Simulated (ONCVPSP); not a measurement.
# Pseudopotential generation for copper: ONCV, PBE, scalar-relativistic.

ONCVPSP 4.0.1 input, shortened (lines: element, Z, core and valence counts, functional; n l f; lmax; l rc ep ncon nbas qcut; lloc lpopt rc5 dvloc0; l nproj debl; icmod fcfact rcfact), PBE, scalar-relativistic:

```
  Cu 29.00    3    4        4      upf
    1    0    2.00
    2    0    2.00
    2    1    6.00
    3    0    2.00
    3    1    6.00
    3    2   10.00
    4    0    1.00
    2
    0    1.40    0.00    4    9    8.60
    1    1.15    0.00    4    9   14.90
    2    0.75    0.00    3    7   11.00
    4    5    0.55    0.00
    0    2    2.70
    1    3    3.60
    2    2    3.10
    0    0.00    0.00
```

All-electron outer shells of the reference configuration (PBE, scalar-relativistic, ld1.x):

| shell | level (eV) | outermost node (bohr) | outermost maximum (bohr) |
| --- | --- | --- | --- |
| 2p | -916.98 | – | 0.16 |
| 3s | -114.70 | 0.29 | 0.61 |
| 3p | -72.14 | 0.26 | 0.62 |
| 3d | -5.04 | – | 0.60 |
| 4s | -4.61 | 0.89 | 2.27 |

Question: Does the generator finish with these settings?

Answer: Yes, a potential is produced.

Question: Does the potential have ghost states?

Answer: No bound ghost flagged; GHOST(+) flagged for s at 206.4 eV.

Its largest configuration-test error is -50 meV (3s2 3p6 3d9 4s0). 1 of 4 tests not solved or not reliable.

The ONCVPSP run behind this took 8.8 s of wall time on one thread (processor not recorded).
